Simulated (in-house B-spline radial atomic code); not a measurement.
RPA and G0W0 on TPSS: Ra VI (Ra5+)

Configuration [Xe] 4f14 5d10 6s2 6p3, highest spin, mean-field start TPSS. Computed with an all-electron radial atomic-structure program (B-spline basis): all electrons, scalar-relativistic (spin-free one-electron X2C), finite nucleus, each spin shell either full or empty, empty states to l = 9 with an (l + 1/2)⁻⁴ tail; G0W0 by contour deformation at full frequency.

Without the two-electron picture change, the correlation of inner shells comes somewhat too large for so heavy an element.

Spin-orbit coupling, left out, splits p levels strongly here.

Command:
```bash
python run_gw.py task.json out
```
Settings (radii: box in bohr, nucleus in fm):
```
Z                        88
electrons                83
configuration            [Xe] 4f14 5d10 6s2 6p3
hamiltonian              x2c
method                   tpss,tpss
lmax                     9
rms_radius               5.7211
spin_polarised           True
box_radius               10.43
intervals                66
```

Cost of the run: 13 s on 1 thread of Arm Neoverse N1, on a shared host.

Energies (hartree):

```
                                     term         value
                         mean-field total  -24975.16489
Hartree-Fock functional on these orbitals  -24969.36977
                      direct second order       -8.5381
                    second-order exchange        2.1104
                         SOSEX correction         1.999
```

What is the RPA correlation energy, and what remains with SOSEX?

RPA gives -7.5709 hartree (-2.48 eV per electron); RPA + SOSEX gives -5.5719, and the second-order doubles -6.4277 hartree (no singles). SOSEX takes back 26 % of the RPA value.

Quasi-particle levels (eV):

```csv
level,occupied,mean field,Σx - vxc,Σc,QP weight,G0W0
6p up,yes,-62.72,-5.51,?,?,?
6s down,yes,-80.17,-3.65,-2.86,0.956,-86.68
5d down,yes,-119.21,-11.28,0.90,0.917,-129.58
6p down,no,-59.46,7.18,-2.78,0.949,-55.06
```

G0W0 = mean field + (Σx - vxc) + Σc, with Σc (partial-wave tail included) taken at the quasi-particle energy. Only the outer levels were computed. Levels of low weight are left out.

Where does G0W0 put 6p up?

At -68.99 eV, with Σc = -0.76 eV and a quasi-particle weight of 0.949. The tabulated removal energy is 64 ± 2 eV (NIST, tabulated theory); the calculation leaves out spin-orbit coupling, Breit and QED terms, and what these don't explain is the method's own error.
